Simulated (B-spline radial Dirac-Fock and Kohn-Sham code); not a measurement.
**How the binding energies of No¹⁷⁺ add up**

System: the No¹⁷⁺ ion in the configuration [Xe] 4f14 5d10 5f5 6s2; nuclear rms radius 5.8989 fm (A = 259).

Method: Dirac-Fock (average of configuration) total-energy differences with a finite nucleus, the Breit interaction including its frequency dependence, and self-energy and vacuum-polarisation corrections. Computed with a radial atomic solver. No correlation. Energies are counted from the vacuum level.

All terms are in eV, carry their sign (relaxation lowers the binding energy) and add up to the binding energy; ⟨r⟩ is the mean radius of the orbital in the initial state.

| subshell | −ε (Koopmans) | relaxation | Breit | self-energy | vacuum polarisation | binding energy | ⟨r⟩ (bohr) |
| --- | --- | --- | --- | --- | --- | --- | --- |
| K (1s) | 150754.5 | -108.05 | -693.40 | -527.33 | 155.25 | 149581.0 | 0.012 |
| L1 (2s) | 29831.3 | -61.47 | -91.34 | -93.08 | 26.99 | 29612.4 | 0.048 |
| L2 (2p1/2) | 28865.8 | -68.25 | -151.63 | -13.64 | 4.67 | 28637.0 | 0.038 |
| L3 (2p3/2) | 22374.2 | -59.63 | -73.46 | -8.66 | -0.75 | 22231.7 | 0.050 |
| M1 (3s) | 8133.3 | -32.37 | -19.03 | -21.85 | 6.43 | 8066.5 | 0.125 |
| M2 (3p1/2) | 7689.4 | -34.30 | -31.78 | -3.80 | 1.24 | 7620.7 | 0.117 |
| M3 (3p3/2) | 6140.5 | -29.64 | -14.45 | -2.41 | -0.24 | 6093.7 | 0.138 |
| M4 (3d3/2) | 5458.8 | -33.74 | -13.52 | 1.25 | -0.27 | 5412.5 | 0.118 |
| M5 (3d5/2) | 5168.0 | -32.30 | -9.03 | 0.55 | -0.25 | 5127.0 | 0.124 |
| N1 (4s) | 2502.3 | -12.82 | -4.77 | -6.05 | 1.79 | 2480.4 | 0.270 |
| N2 (4p1/2) | 2293.8 | -13.14 | -8.02 | -0.93 | 0.33 | 2272.1 | 0.266 |
| N3 (4p3/2) | 1863.8 | -10.85 | -3.15 | -0.57 | -0.09 | 1849.2 | 0.304 |
| N4 (4d3/2) | 1538.3 | -11.35 | -2.58 | 0.40 | -0.09 | 1524.7 | 0.298 |
| N5 (4d5/2) | 1462.4 | -10.72 | -1.45 | 0.22 | -0.09 | 1450.4 | 0.309 |
| N6 (4f5/2) | 1033.4 | -11.99 | -0.40 | 0.39 | -0.07 | 1021.3 | 0.291 |
| N7 (4f7/2) | 1012.3 | -11.65 | 0.11 | 0.31 | -0.07 | 1001.0 | 0.296 |
| O1 (5s) | 863.7 | -3.35 | -1.28 | -1.66 | 0.49 | 857.9 | 0.544 |
| O2 (5p1/2) | 772.9 | -3.23 | -2.07 | -0.21 | 0.08 | 767.4 | 0.558 |
| O3 (5p3/2) | 656.4 | -2.40 | -0.74 | -0.12 | -0.03 | 653.1 | 0.630 |
| O4 (5d3/2) | 518.9 | -2.12 | -0.51 | 0.13 | -0.03 | 516.4 | 0.669 |
| O5 (5d5/2) | 500.6 | -1.91 | -0.24 | 0.08 | -0.03 | 498.5 | 0.692 |
| O6,7 (5f) | 343.4 | -1.30 | 0.07 | 0.09 | -0.02 | 342.2 | 0.799 |
| P1 (6s) | 371.1 | -0.50 | -0.40 | -0.52 | 0.16 | 369.8 | 1.032 |

For the deepest level, K (1s), the Breit terms make up -0.464 % of the binding energy, QED -0.249 % and orbital relaxation -0.072 %.

Spin-orbit splittings: 2p 6405.3 eV, 3p 1527.0 eV, 3d 285.5 eV, 4p 422.9 eV, 4d 74.30 eV, 4f 20.29 eV, 5p 114.3 eV, 5d 17.87 eV.

Going to the tabulated ground configuration of the next ion removes an electron from O6,7 (5f), computed at 342.2 eV. NIST lists 367 ± 19 eV as the ionisation energy of this species (theoretical), +24.80 eV from the computed value. Where a p, d or f shell is open in either ion the computed value averages over both j values and all terms, while the table refers to the lowest levels; that difference holds spin-orbit splitting (largest in heavy or highly charged ions), term energies where several electrons share open shells, and correlation, and it can reach 10 % or more.
